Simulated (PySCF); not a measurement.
CH₂NO, charge -1, singlet, geometry from GFN2-xTB (a state made from the parent by changing its charge) (in this run its highest filled SCF level lies above zero, so its values depend strongly on the basis, on diffuse functions most of all). Base run: BLYP/6-31+G*, TDA in PySCF.

Input for PySCF:
```python
from pyscf import gto, scf, dft, tdscf

mol = gto.Mole()
mol.atom = '''
    N     0.89293139   -0.77136616   -0.06179665
    C    -0.27418293   -0.22032537    0.05089833
    O    -0.64186298    0.97192023    0.01527281
    H     1.60507409   -0.04206555   -0.20496197
    H    -1.07559246   -1.01178095    0.20996608
'''
mol.basis = '6-31+g*'
mol.charge = -1
mol.verbose = 4
mol.build()

mf = dft.RKS(mol)
mf.xc = 'blyp'
mf.kernel()
td = mf.TDA()
td.nstates = 5
td.kernel()
td.analyze()
```

The base run was repeated with changes; each row names its change, and settings that it needs were set with it.

| change | first excitation (eV) | oscillator strength of the first | second (eV) | core-seconds (rough) |
|---|---|---|---|---|
| base | 3.97 | 0.014 | 4.11 | 20 |
| response = full linear response | 3.97 | 0.013 | 4.09 | 20 |
| functional = wb97x | 5.04 | 0.020 | 5.49 | 40 |
| nstates = 2 | 3.97 | 0.014 | 4.11 | 20 |
| states = triplets | 3.88 | - | 3.89 | 20 |
| functional = b3lyp | 4.37 | 0.016 | 4.66 | 20 |
| conv_tol = 1e-3 | 3.97 | 0.014 | 4.11 | 10 |
| functional = pbe0 | 4.56 | 0.016 | 4.89 | 20 |
| basis = cc-pVDZ | 5.55 | 0.001 | 5.58 | 20 |
| functional = hf | 5.38 | 0.024 | 6.06 | 5 |

An iterative solver can miss low states, so a row lists the states that it found.
